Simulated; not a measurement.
Valence configurations of Th I (all share [Rn]). Method: Dirac Kohn-Sham, PBE, spin-unpolarised, spherical densities, point nucleus; open shells fill j = l - 1/2 first; computed with a radial shooting solver on a logarithmic mesh with Libxc functionals. Energies are relative to 6d2 7s2; eigenvalues in eV.

6d2 7s2: E (eV) 0.000; e(6d3/2) -3.257; e(7s1/2) -4.332
6d2.5 7s1.5: E (eV) 0.567; e(6d3/2) -2.920; e(7s1/2) -4.111
5f0.5 6d2 7s1.5: E (eV) 0.646; e(5f5/2) -1.967; e(6d3/2) -2.579; e(7s1/2) -3.975
6d3 7s1: E (eV) 1.189; e(6d3/2) -2.607; e(7s1/2) -3.903
5f0.5 6d2.5 7s1: E (eV) 1.367; e(5f5/2) -1.503; e(6d3/2) -2.299; e(7s1/2) -3.783
6d3.5 7s0.5: E (eV) 1.860; e(6d3/2) -2.321; e(7s1/2) -3.711
6d4: E (eV) 2.577; e(6d3/2) -2.065
6d2 7s1 7p1: E (eV) 2.725; e(6d3/2) -4.003; e(7p1/2) -2.123; e(7s1/2) -4.897
6d2 7p2: E (eV) 5.544; e(6d3/2) -4.682; e(7p1/2) -2.534
6d1 7p3: E (eV) 8.869; e(6d3/2) -6.381; e(7p1/2) -3.380; e(7p3/2) -2.547

NIST lists [Rn] 6d2 7s2 as the ground configuration; this level of theory agrees among the configurations tried. The energies are those of spherical spin-averaged densities, not of single terms.

Time and hardware: 10 timed runs behind this needed 0.22 to 0.26 s of wall time each (median 0.23 s), on one thread (processor not recorded).
